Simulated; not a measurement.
Task: Rn III, 84 electrons, occupied as [Xe] 4f13 5d10 6s1 6p6 (not the ground configuration). All-electron calculation, scalar-relativistic Kohn-Sham, PBE, spin-unpolarised, spherical densities, point nucleus. Program: a radial shooting solver on a logarithmic mesh with Libxc functionals. Some entries of the table are withheld. Estimate them.

orbital,occ.,eigenvalue (eV),<r> (bohr)
1s,2,-98699.16,0.01503
2s,2,-18012.04,(1)
2p,6,-15273.20,0.05800
3s,2,-4456.058,0.1631
3p,6,(2),0.1660
3d,10,-2942.226,0.1506
4s,2,-1096.460,0.3557
4p,6,-842.1927,0.3803
4d,10,-563.8532,0.3964
4f,13,-261.3410,0.4016
5s,2,-235.1475,0.7592
5p,6,-159.4236,0.8554
5d,10,-75.1576,1.036
6s,1,-44.2577,(3)
6p,6,-27.4018,2.142

Result: 
(1) 2s <r> (bohr): 0.06322
(2) 3p eigenvalue (eV): -3681.975
(3) 6s <r> (bohr): 1.743

Run time: the run behind this took 0.17 s of wall time on one thread (processor not recorded).
